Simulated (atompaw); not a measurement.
**Tl (Z = 81) PAW (atompaw): all-electron and pseudo phase curves**

atompaw 4.2.0.5 input, output lines left out:

```
Tl 81
GGA-PBESOL scalarrelativistic loggrid 2001 logderivrange -4 5 226
6 6 5 4 0 0
6 0 1.5
6 1 0
0 0 0
c
c
c
c
c
v
c
c
c
c
v
c
c
v
c
3
2.80 2.50 2.50 1.55
y
1.15
n
y
-0.3
n
y
0.25
n
y
0.4
y
1.1
n
custom rrkj vanderbiltortho besselshape
bessel
1.85
2.80
2.80
2.80
2.80
2.00
2.80
2.50
```

The phase is arctan(r·u′/u) with u = r·R(r), unwrapped; energies in Ry, scanned from -4 to 5 Ry. A pole is an energy at which the radial function vanishes at the test radius. The pseudo phase is shifted by a multiple of π to meet the all-electron one at the reference energy, and phase errors are pseudo minus all-electron; the curves can meet again beyond the range given. Levels narrower than the energy grid can be missing from the lists of poles.

```
channel  radius (bohr)  reference energy (Ry)  poles, all-electron  poles, pseudo  unbroken range about the reference energy with phases within 0.05 rad  phase error 1 Ry above the reference energy (rad)
      s           2.81                  -1.53                -0.56    -0.56, 4.43                                                              below 2.5                                             -0.000
      p           2.81                  -0.88                 0.94           0.93                                                              below 3.0                                             -0.000
      d           2.81                  -2.05          -1.93, 3.43    -1.93, 3.84                                                              below 4.6                                             +0.002
      f           2.81                   0.40                 1.99           1.99                                                              below 3.7                                             +0.000
```

Phases in the f channel:

```tsv
E (Ry)	all-electron	pseudo
-4.00	1.394	1.394
-3.52	1.383	1.383
-3.04	1.369	1.369
-2.56	1.351	1.352
-2.08	1.329	1.329
-1.60	1.298	1.298
-1.12	1.252	1.252
-0.64	1.175	1.175
-0.16	1.017	1.017
0.32	0.533	0.533
0.80	-0.767	-0.767
1.28	-1.329	-1.329
1.76	-1.516	-1.516
2.24	-1.622	-1.622
2.72	-1.715	-1.713
3.20	-1.836	-1.828
3.68	-2.096	-2.054
4.16	-3.081	-2.808
4.64	-4.173	-4.014
```

Cost: the atompaw run behind this took 11 s of wall time on one thread (processor not recorded).
